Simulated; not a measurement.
Reactions of C$_{2}$H$_{7}$GeNO, SMILES `[CH3][GeH2][N]=CO`.

Program: an electronic-structure code. Geometries: PBE0-D4/def2-TZVP. ΔE: electronic, gas phase. CCSD(T)/CBS adds triple-zeta CCSD(T) − MP2 to the extrapolated MP2 energy (def2 sets, frozen cores). This one scheme is used for every species. Double bonds are as drawn, so ΔE can hold a change between cis and trans. DFT in def2-TZVPP. B3LYP here is the variant with VWN-RPA as its local correlation; programs differ in this. For Ge, Se outer-core shells are correlated without core-valence functions, which leaves a few kJ/mol of doubt a bond. Scalar relativity is left out up to krypton. One conformer a species, not always the lowest.

```csv
reaction,HF/CBS(def2) (kcal/mol),B3LYP-D4 (kcal/mol),B2PLYP (kcal/mol),CCSD/CBS(def2) (kcal/mol)
`[CH3][GeH2]/[N]=C\O` → `[CH3][GeH]([NH2])[CH]=O`,2.3,2.7,2.6,1.6
`[CH3][GeH2]/[N]=C\O` + `C[SiH2]P` → `[CH3][GeH2][SiH2]P` + `C/N=C/O`,12.5,10.0,11.6,11.2
`[CH3][GeH2]/[N]=C\O` + `N#CBF` → `[CH3][GeH2][C]#N` + `O/C=N/BF`,-21.5,-21.2,-20.9,-20.0
`[CH3][GeH2]/[N]=C\O` → `C=C(N)[O][GeH3]`,5.7,7.3,8.8,8.4
`[CH3][GeH2]/[N]=C\O` + `BNC` → `C[NH][GeH2][CH3]` + `BN=CO`,11.8,10.3,11.4,11.9
`[CH3][GeH2]/[N]=C\O` + `C[SiH2]C` → `C[SiH2][GeH2][CH3]` + `C/N=C/O`,13.5,11.3,12.7,12.4
`[CH3][GeH2]/[N]=C\O` + H₂Se → `[CH3][GeH2][SeH]` + `N=CO`,-16.5,-15.2,-15.0,-15.5
`[CH3][GeH2]/[N]=C\O` → `C[N]1[CH2][GeH]1[OH]`,29.6,25.6,24.5,21.8
`[CH3][GeH2]/[N]=C\O` + H₂ → `C=[N][GeH2][CH3]` + H₂O,-9.5,-4.4,-5.5,-8.5
`[CH3][GeH2]/[N]=C\O` → `[CH3][Ge]1([OH])[CH2][NH]1`,14.7,10.7,8.7,5.1
```

(1) Give the CCSD(T)/CBS values in the same order. (An estimate is asked.)

Largest T1 diagnostic: 0.015, for `BN=CO`.

## Answers

(1) Computed: 2.1, 11.4, -19.4, 9.0, 12.2, 12.6, -15.0, 21.5, -7.1, 4.8 kcal/mol.

Wall-clock times of runs on species here (2 to 14 atoms): PBE0-D4/def2-TZVPP single point (22 runs), 0.05 to 23 s each on 2 to 4 threads, plus one NVIDIA H100 GPU for one of the runs; PBE0-D4/def2-TZVP vibrational analysis (14 runs), 0.15 s to 4.5 min each on 2 to 4 threads. They ran on various AMD EPYC, Arm Neoverse and Intel Xeon processors (where recorded). Some hosts and some GPUs were shared with other jobs. The program was a development build.
